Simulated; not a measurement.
Nudged elastic band run: C2H6AlN

Input:

```yaml
crystal:
  periodic: [false, false, false]
  atoms:
    - { symbol: C, position_ang: [-0.267689, 2.340891, -0.503363] }
    - { symbol: "N", position_ang: [-0.277864, 1.090784, -0.538725] }
    - { symbol: Al, position_ang: [-0.298604, -0.672395, -0.585496] }
    - { symbol: C, position_ang: [0.487524, -1.678874, 0.890168] }
    - { symbol: H, position_ang: [0.563533, 2.950709, -0.925504] }
    - { symbol: H, position_ang: [-1.088507, 2.939429, -0.046292] }
    - { symbol: H, position_ang: [-0.976565, -1.316127, -1.866471] }
    - { symbol: H, position_ang: [1.27253, -2.367335, 0.530408] }
    - { symbol: H, position_ang: [-0.268812, -2.309792, 1.390467] }
    - { symbol: H, position_ang: [0.937555, -1.028489, 1.657808] }
basis:
  gaussian: { orbitals: def2-SVP }
hamiltonian:
  xc: r2scan
neb:
  order_check: false
  images: 7
  f_tol: 0.05
  max_iterations: 60
  final_atoms:
    - { symbol: C, position_ang: [-0.26255622, 2.34134004, -0.5064975] }
    - { symbol: "N", position_ang: [-0.2784881, 1.09125224, -0.53640628] }
    - { symbol: Al, position_ang: [-0.30702252, -0.67240437, -0.57935985] }
    - { symbol: C, position_ang: [0.48772698, -1.68032587, 0.89024871] }
    - { symbol: H, position_ang: [-1.07774727, 2.94571595, -0.04652225] }
    - { symbol: H, position_ang: [0.56787764, 2.94595951, -0.93808743] }
    - { symbol: H, position_ang: [-0.99643001, -1.31300414, -1.85598139] }
    - { symbol: H, position_ang: [1.29284553, -2.34562503, 0.53097791] }
    - { symbol: H, position_ang: [-0.25865441, -2.33488802, 1.37457864] }
    - { symbol: H, position_ang: [0.91554939, -1.02921932, 1.67004944] }
  initial_path:
    images:
      - { positions_ang: [[-0.267689, 2.340891, -0.503363], [-0.277864, 1.090784, -0.538725], [-0.298604, -0.672395, -0.585496], [0.487524, -1.678874, 0.890168], [0.563533, 2.950709, -0.925504], [-1.088507, 2.939429, -0.046292], [-0.976565, -1.316127, -1.866471], [1.27253, -2.367335, 0.530408], [-0.268812, -2.309792, 1.390467], [0.937555, -1.028489, 1.657808]] }
      - { positions_ang: [[-0.30885167, 2.29744486, -0.48513624], [-0.09594531, 1.15646674, -0.58425521], [-0.20351679, -0.63138203, -0.62789174], [0.49062923, -1.66569446, 0.88397213], [0.05655673, 2.68743261, -0.72252569], [-0.86457297, 3.02571332, -0.12538691], [-0.83115121, -1.29221083, -1.92085641], [1.00856122, -2.44265299, 0.56254216], [-0.24852241, -2.03368928, 1.47859998], [1.07991418, -1.15262694, 1.54393792]] }
      - { positions_ang: [[-0.35001435, 2.25399871, -0.46690948], [0.08597339, 1.22214949, -0.62978541], [-0.10842959, -0.59036906, -0.67028748], [0.49373445, -1.65251492, 0.87777626], [-0.45041953, 2.42415622, -0.51954737], [-0.64063894, 3.11199764, -0.20448181], [-0.68573742, -1.26829466, -1.97524182], [0.74459244, -2.51797097, 0.59467631], [-0.22823282, -1.75758657, 1.56673296], [1.22227337, -1.27676488, 1.43006784]] }
      - { positions_ang: [[-0.39117702, 2.21055257, -0.44868271], [0.26789208, 1.28783223, -0.67531562], [-0.01334238, -0.54935609, -0.71268322], [0.49683968, -1.63933538, 0.87158039], [-0.9573958, 2.16087983, -0.31656906], [-0.41670491, 3.19828195, -0.28357672], [-0.54032363, -1.24437849, -2.02962723], [0.48062366, -2.59328896, 0.62681047], [-0.20794324, -1.48148385, 1.65486594], [1.36463255, -1.40090282, 1.31619776]] }
      - { positions_ang: [[-0.4323397, 2.16710642, -0.43045595], [0.44981078, 1.35351497, -0.72084583], [0.08174482, -0.50834312, -0.75507896], [0.49994491, -1.62615584, 0.86538452], [-1.46437206, 1.89760345, -0.11359075], [-0.19277087, 3.28456627, -0.36267163], [-0.39490984, -1.22046232, -2.08401264], [0.21665488, -2.66860694, 0.65894462], [-0.18765365, -1.20538113, 1.74299893], [1.50699174, -1.52504075, 1.20232768]] }
      - { positions_ang: [[-0.38989383, 2.21066483, -0.44946634], [0.26773606, 1.28794929, -0.67473594], [-0.01544702, -0.54935843, -0.71114918], [0.49689042, -1.63969835, 0.87160057], [-1.36771587, 2.15963157, -0.09682362], [-0.00260874, 3.19991458, -0.50652558], [-0.54528988, -1.24359778, -2.02700483], [0.48570254, -2.58786147, 0.62695295], [-0.20540384, -1.48775786, 1.65089385], [1.35913115, -1.4010854, 1.31925812]] }
      - { positions_ang: [[-0.34744796, 2.25422323, -0.46847673], [0.08566134, 1.22238361, -0.62862605], [-0.11263885, -0.59037374, -0.6672194], [0.49383594, -1.65324086, 0.87781662], [-1.27105967, 2.4216597, -0.0800565], [0.18755338, 3.11526289, -0.65037953], [-0.69566993, -1.26673323, -1.96999701], [0.7547502, -2.50711599, 0.59496127], [-0.22315403, -1.77013458, 1.55878878], [1.21127057, -1.27713004, 1.43618856]] }
      - { positions_ang: [[-0.30500209, 2.29778163, -0.48748712], [-0.09641338, 1.15681793, -0.58251617], [-0.20983069, -0.63138906, -0.62328962], [0.49078146, -1.66678336, 0.88403266], [-1.17440347, 2.68368783, -0.06328938], [0.37771551, 3.0306112, -0.79423348], [-0.84604997, -1.28986869, -1.9129892], [1.02379786, -2.42637051, 0.56296959], [-0.24090422, -2.0525113, 1.46668371], [1.06340998, -1.15317468, 1.553119]] }
      - { positions_ang: [[-0.26255622, 2.34134004, -0.5064975], [-0.2784881, 1.09125224, -0.53640628], [-0.30702252, -0.67240437, -0.57935985], [0.48772698, -1.68032587, 0.89024871], [-1.07774727, 2.94571595, -0.04652225], [0.56787764, 2.94595951, -0.93808743], [-0.99643001, -1.31300414, -1.85598139], [1.29284553, -2.34562503, 0.53097791], [-0.25865441, -2.33488802, 1.37457864], [0.91554939, -1.02921932, 1.67004944]] }
```

Run as:

```bash
$ dft run input.yaml --threads 2 --pin off --max-ram 3072MiB --backend cpu --events-out ev --progress --plain --runs-dir out
```

Output, in part (warnings, iteration lines, the closing report on the highest movable image, with atoms numbered from 0):

```
NEB end point (image 0): max|allowed force component| = 1.252e-2 eV/Å (the criterion of neb.relax_end_points is 1.000e-2)
NEB end point (image 8): max|allowed force component| = 1.399e-2 eV/Å (the criterion of neb.relax_end_points is 1.000e-2)
NEB iter   1: max|band force component| = 1.234e3 eV/Å  barrier→ = 197.8842 eV  barrier← = 197.8843 eV  Δτ_max = 0.1980 Å  (428 SCF iters)
NEB iter   2: max|band force component| = 1.837e2 eV/Å  barrier→ = 42.3426 eV  barrier← = 42.3427 eV  Δτ_max = 0.2000 Å  (246 SCF iters)
NEB iter   3: max|band force component| = 1.356e2 eV/Å  barrier→ = 32.0897 eV  barrier← = 32.0898 eV  Δτ_max = 0.1967 Å  (240 SCF iters)
NEB iter   4: max|band force component| = 6.561e1 eV/Å  barrier→ = 16.3483 eV  barrier← = 16.3484 eV  Δτ_max = 0.1959 Å  (235 SCF iters)
NEB iter   5: max|band force component| = 2.809e1 eV/Å  barrier→ = 8.7144 eV  barrier← = 8.7144 eV  Δτ_max = 0.2000 Å  (222 SCF iters)
NEB iter   6: max|band force component| = 2.095e1 eV/Å  barrier→ = 6.7316 eV  barrier← = 6.7317 eV  Δτ_max = 0.2000 Å  (224 SCF iters)
NEB iter   7: max|band force component| = 1.289e1 eV/Å  barrier→ = 4.3605 eV  barrier← = 4.3605 eV  Δτ_max = 0.2000 Å  (221 SCF iters)
NEB iter   8: max|band force component| = 6.653e0 eV/Å  barrier→ = 3.6575 eV  barrier← = 3.6575 eV  Δτ_max = 0.1951 Å  (222 SCF iters)
NEB iter   9: max|band force component| = 3.873e0 eV/Å  barrier→ = 1.8252 eV  barrier← = 1.8253 eV  Δτ_max = 0.1992 Å  (221 SCF iters)
NEB iter  10: max|band force component| = 2.952e0 eV/Å  barrier→ = 0.7400 eV  barrier← = 0.7400 eV  Δτ_max = 0.2000 Å  (212 SCF iters)
NEB iter  11: max|band force component| = 2.440e0 eV/Å  barrier→ = 0.4887 eV  barrier← = 0.4888 eV  Δτ_max = 0.2000 Å  (231 SCF iters)
NEB iter  12: max|band force component| = 2.423e0 eV/Å  barrier→ = 0.4616 eV  barrier← = 0.4616 eV  Δτ_max = 0.1988 Å  (243 SCF iters)
NEB iter  13: max|band force component| = 1.337e0 eV/Å  barrier→ = 0.3986 eV  barrier← = 0.3987 eV  Δτ_max = 0.2000 Å  (220 SCF iters)
NEB iter  14: max|band force component| = 1.716e0 eV/Å  barrier→ = 0.3985 eV  barrier← = 0.3986 eV  Δτ_max = 0.1005 Å  (208 SCF iters)
NEB iter  15: max|band force component| = 7.882e-1 eV/Å  barrier→ = 0.3671 eV  barrier← = 0.3671 eV  Δτ_max = 0.1975 Å  (205 SCF iters)
NEB iter  16: max|band force component| = 2.355e0 eV/Å  barrier→ = 0.3867 eV  barrier← = 0.3867 eV  Δτ_max = 0.0960 Å  (212 SCF iters)
NEB iter  17: max|band force component| = 1.177e0 eV/Å  barrier→ = 0.3832 eV  barrier← = 0.3832 eV  Δτ_max = 0.1932 Å  (208 SCF iters)
NEB iter  18: max|band force component| = 1.233e0 eV/Å  barrier→ = 0.3807 eV  barrier← = 0.3808 eV  Δτ_max = 0.1013 Å  (215 SCF iters)
NEB iter  19: max|band force component| = 5.943e-1 eV/Å  barrier→ = 0.3752 eV  barrier← = 0.3753 eV  Δτ_max = 0.0850 Å  (205 SCF iters)
NEB iter  20: max|band force component| = 5.396e-1 eV/Å  barrier→ = 0.3717 eV  barrier← = 0.3718 eV  Δτ_max = 0.1959 Å  (209 SCF iters)
NEB iter  21: max|band force component| = 1.185e0 eV/Å  barrier→ = 0.3737 eV  barrier← = 0.3738 eV  Δτ_max = 0.1004 Å  (215 SCF iters)
NEB iter  22: max|band force component| = 6.240e-1 eV/Å  barrier→ = 0.3749 eV  barrier← = 0.3750 eV  Δτ_max = 0.0501 Å  (208 SCF iters)
NEB iter  23: max|band force component| = 4.098e-1 eV/Å  barrier→ = 0.3747 eV  barrier← = 0.3748 eV  CI = image 3  Δτ_max = 0.0500 Å  (202 SCF iters)
NEB iter  24: max|band force component| = 6.457e-1 eV/Å  barrier→ = 0.3785 eV  barrier← = 0.3785 eV  CI = image 3  Δτ_max = 0.0251 Å  (207 SCF iters)
NEB iter  25: max|band force component| = 2.543e-1 eV/Å  barrier→ = 0.3799 eV  barrier← = 0.3799 eV  CI = image 3  Δτ_max = 0.0500 Å  (206 SCF iters)
NEB iter  26: max|band force component| = 7.298e-1 eV/Å  barrier→ = 0.3818 eV  barrier← = 0.3819 eV  CI = image 3  Δτ_max = 0.0253 Å  (206 SCF iters)
NEB iter  27: max|band force component| = 2.462e-1 eV/Å  barrier→ = 0.3823 eV  barrier← = 0.3823 eV  CI = image 3  Δτ_max = 0.0306 Å  (209 SCF iters)
NEB iter  28: max|band force component| = 1.620e-1 eV/Å  barrier→ = 0.3822 eV  barrier← = 0.3823 eV  CI = image 3  Δτ_max = 0.0498 Å  (208 SCF iters)
NEB iter  29: max|band force component| = 7.847e-1 eV/Å  barrier→ = 0.3819 eV  barrier← = 0.3820 eV  CI = image 3  Δτ_max = 0.0250 Å  (178 SCF iters)
NEB iter  30: max|band force component| = 1.441e-1 eV/Å  barrier→ = 0.3817 eV  barrier← = 0.3817 eV  CI = image 3  Δτ_max = 0.0206 Å  (201 SCF iters)
NEB iter  31: max|band force component| = 4.689e-2 eV/Å  barrier→ = 0.3812 eV  barrier← = 0.3813 eV  CI = image 3  Δτ_max = 0.0000 Å  (413 SCF iters)
Total energy: -10250.52496952 eV, -376.6998445744 hartree
Atom 0 at    -0.532205     2.296511    -0.500117 Å, force    -0.010602     0.010037    -0.002782 eV/Å
Atom 1 at    -0.187038     1.250515     0.118990 Å, force     0.020735    -0.003247     0.013059 eV/Å
Atom 2 at    -0.099630    -0.489390    -0.423361 Å, force    -0.004209     0.003873    -0.006812 eV/Å
Atom 3 at     0.589088    -1.775656     0.859399 Å, force     0.008448     0.001448     0.007420 eV/Å
Atom 4 at    -0.886852     2.332213    -1.562012 Å, force     0.006781    -0.009880     0.000273 eV/Å
Atom 5 at    -0.506092     3.296659    -0.008649 Å, force    -0.009828     0.005683    -0.005045 eV/Å
Atom 6 at    -0.552291    -0.885238    -1.903699 Å, force    -0.003646     0.001770     0.000578 eV/Å
Atom 7 at     0.458030    -2.827784     0.561208 Å, force    -0.003125    -0.005208    -0.003198 eV/Å
Atom 8 at     0.127610    -1.637509     1.852570 Å, force    -0.000877    -0.000463    -0.004778 eV/Å
Atom 9 at     1.672481    -1.611521     1.008672 Å, force    -0.003677    -0.004013     0.001286 eV/Å
Dipole moment:    -0.026364     0.021454    -0.091378 e Å
```

The run converged. A vibrational analysis at the climbing image gives one clearly imaginary mode, 161i cm⁻¹: a first-order saddle point.

Final band:

| image | path coordinate (Å) | energy (kcal/mol) |
| --- | --- | --- |
| 0 | 0.00 | 0.0 |
| 1 | 1.07 | 0.3 |
| 2 | 2.14 | 5.4 |
| 3 | 3.20 | 8.8 |
| 4 | 4.13 | 6.5 |
| 5 | 5.05 | 0.9 |
| 6 | 5.97 | 0.4 |
| 7 | 6.89 | 0.2 |
| 8 | 7.81 | 0.0 |

Time of the run: 3.4 min on 2 threads of AMD EPYC 9R45 96-Core Processor (Zen 5), on a shared host, peak memory 0.21 GiB.
